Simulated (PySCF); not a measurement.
Species: (EtZn-mu-SMe)2, C6H16S2Zn2 (singlet state).
Cartesian coordinates in Å at the PBE0-D3(BJ)/def2-SVP level; atoms count from 1:
```xyz
26
C6H16S2Zn2 angstrom
Zn    -1.162   -0.800    0.988
C     -1.279   -1.419    2.856
C     -0.044   -2.175    3.342
S     -1.036    1.281   -0.146
C     -0.052    2.427    0.867
Zn     0.439   -0.013   -1.514
C      2.086    0.527   -2.449
C      2.384    2.018   -2.342
S     -0.845   -1.980   -1.091
C     -2.402   -1.458   -1.902
H     -2.169   -2.069    2.931
H     -1.485   -0.553    3.508
H      0.859   -1.542    3.336
H     -0.159   -2.548    4.376
H      0.178   -3.051    2.711
H     -0.671    2.786    1.700
H      0.240    3.284    0.245
H      0.852    1.952    1.269
H      1.988    0.225   -3.507
H      2.927   -0.069   -2.053
H      2.537    2.334   -1.297
H      3.293    2.313   -2.897
H      1.558    2.634   -2.736
H     -2.616   -0.389   -1.753
H     -3.233   -2.048   -1.492
H     -2.329   -1.662   -2.978
```

The closed-shell ground state was solved at several levels (PySCF, density fitting, gas phase, non-relativistic).

| level | basis functions | total energy (Eh) | HOMO (eV) | LUMO (eV) | gap (eV) | dipole (D) |
| --- | --- | --- | --- | --- | --- | --- |
| PBE0/pcSseg-1 (pcSseg-2 on Zn) | 376 | -4592.4563 | -6.48 | -0.61 | 5.87 | 1.46 |
| B3LYP/pcSseg-1 (pcSseg-2 on Zn) | 376 | -4593.6844 | -6.26 | -0.82 | 5.44 | 1.39 |
| PBE/pcSseg-1 (pcSseg-2 on Zn) | 376 | -4592.3242 | -5.35 | -1.43 | 3.92 | 1.36 |

Problem. What might CAM-B3LYP/def2-SVPD (370 basis functions) give for the same quantities?

Solution. Total energy -4592.7155 Eh, HOMO -7.72 eV, LUMO -0.25 eV, gap 7.47 eV, dipole 1.46 D.

Problem. Over all these levels, which gives the widest orbital gap and which the narrowest?

Solution. CAM-B3LYP/def2-SVPD (range-separated hybrid) has the widest, 7.47 eV, and PBE/pcSseg-1 (pcSseg-2 on Zn) (GGA) the narrowest, 3.92 eV. Functional and basis both differ between the two, so the spread mixes both effects.

Problem. In the pcSseg-1 (pcSseg-2 on Zn) basis, how does the gap go with the fixed share of exact exchange?

Solution. PBE (0 %) 3.92 eV; B3LYP (20 %) 5.44 eV; PBE0 (25 %) 5.87 eV. Each rise in the share widens the gap here.

Problem. How far do the dipole and the HOMO energy spread over the levels?

Solution. The dipole runs from 1.36 to 1.46 D (mean 1.42 D) and the HOMO from -7.72 to -5.35 eV.

Wall times with 26 atoms in the input: B3LYP/pcSseg-1 Zn:pcSseg-2 NMR shielding, 65 s; PBE/pcSseg-1 Zn:pcSseg-2 NMR shielding, 78 s; PBE0/pcSseg-1 Zn:pcSseg-2 NMR shielding, 83 s; TDDFT CAM-B3LYP/def2-SVPD, 2.7 min. They ran on 2 threads of AMD EPYC 9R45. Each time covers all that its run computed. The hosts were shared with other jobs.
